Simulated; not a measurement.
A set of 12 reactions (hydrogenolysis), with CCSD(T)/CBS values in kJ/mol:

```
                                                                                 reaction      ΔE
                                                      `C=C(C)B(C)F` + H₂ → `CBF` + `C=CC`     0.0
                                                        `C=COB(C)S` + H₂ → `C=COBC` + H₂S    60.0
                                                    `C/C=C(\F)SC` + H₂ → `C=C(F)SC` + CH₄   -56.8
                                     `[CH3][InH][O][SiH3]` + H₂ → `[SiH3][O][InH2]` + CH₄   -34.7
                                                        `NB(Cl)CO` + H₂ → `CB(N)Cl` + H₂O  -125.3
                               `[OH][GeH]([GeH3])[GeH3]` + H₂ → `[OH][GeH2][GeH3]` + GeH₄    15.7
                                          `C[S][AlH][GeH3]` + H₂ → `[AlH2][GeH3]` + CH₃SH   104.1
                                            `NC(F)([SiH3])BO` + H₂ → `OBC(F)[SiH3]` + NH₃   -70.8
                                                  `CC[O][GaH2]` + H₂ → `C[O][GaH2]` + CH₄   -59.4
`[SiH3][SiH2][SiH2][GeH2][SiH2][SiH3]` + H₂ → `[SiH3][SiH2][SiH2][GeH3]` + `[SiH3][SiH3]`    15.4
                                                        `C[O][Au]` + H₂ → `[AuH]` + CH₃OH  -145.1
                                                         `CC[Si]S` + H₂ → `[SiH]S` + `CC`   -35.7
```

Gas-phase electronic energies from the program, PBE0-D4/def2-TZVP geometries. CCSD(T)/CBS adds triple-zeta CCSD(T) − MP2 to the extrapolated MP2 energy (def2 sets, frozen cores). Small cases extrapolate CCSD(T) itself. DFT in def2-TZVPP. B3LYP here is the variant with VWN-RPA as its local correlation; programs differ in this. def2 core potentials past Kr. For Au, Ga, Ge, In outer-core shells are correlated without core-valence functions, which leaves a few kJ/mol of doubt a bond. Scalar relativity is left out up to krypton. One conformer a species, not always the lowest.

**Question.** Give the mean, mean absolute and largest difference (level minus CCSD(T)/CBS, kJ/mol) for: r2SCAN-D4, PBE0-D4, B3LYP-D4, ωB97X-V, ωB97M-V, B2PLYP, PBE, PBE0, MP2/def2-TZVPP, CCSD/def2-TZVPP, CCSD(T)/def2-TZVPP, MP2/def2-QZVPP, SCS-MP2/def2-QZVPP, CCSD/CBS(def2). (An estimate is asked.)

**Answer.** The program gave:
```
             level  mean  mean absolute  largest
         r2SCAN-D4   3.3            4.7     14.6
           PBE0-D4   0.5            2.6     -7.3
          B3LYP-D4   0.2            4.2     13.0
           ωB97X-V  -1.8            5.9     10.8
           ωB97M-V  -1.2            4.0     -7.2
            B2PLYP  -5.7            7.4    -17.7
               PBE  -0.9            5.8     12.8
              PBE0  -5.7            6.0    -12.5
    MP2/def2-TZVPP   2.8            3.6      7.5
   CCSD/def2-TZVPP  -7.2            7.2    -13.2
CCSD(T)/def2-TZVPP  -1.5            2.7     -5.0
    MP2/def2-QZVPP   3.5            4.9      7.8
SCS-MP2/def2-QZVPP  -2.5            2.5     -8.5
    CCSD/CBS(def2)  -5.7            5.7     -8.6
```

The largest T1 diagnostic in the set is 0.033, for `C[O][Au]` (customary mark 0.02).

CCSD(T)/CBS is a level of theory with its own doubt, and the functionals carry their triple-zeta basis error, so these figures describe this set and don't rank the functionals.

Wall-clock times of runs on species here (2 to 20 atoms): PBE0-D4/def2-TZVPP single point (35 runs), 0.05 to 28 s each on 2 to 8 threads, plus one NVIDIA H100 GPU for 3 of the runs; r2SCAN-D4/def2-TZVPP single point (35 runs), 0.2 to 22 s each on 2 to 8 threads, plus one NVIDIA H100 GPU for 3 of the runs; B97M-V/def2-TZVPP single point (28 runs), 0.15 to 31 s each on 2 to 8 threads, plus one NVIDIA H100 GPU for one of the runs; CCSD(T)/def2-TZVPP single point (35 runs), 0.1 s to 9.2 min each on 2 to 8 threads, plus one NVIDIA H100 GPU for 8 of the runs; MP2/def2-QZVPP single point (20 runs), 3.4 to 44 s each on 2 to 8 threads, plus one NVIDIA H100 GPU for 5 of the runs; PBE0-D4/def2-TZVP vibrational analysis (26 runs), 0.15 s to 6.8 min each on 2 to 8 threads, plus one NVIDIA H100 GPU for one of the runs. They ran on various AMD EPYC, Arm Neoverse and Intel Xeon processors (where recorded). Some hosts and some GPUs were shared, so the times are rough. The program was a development build.
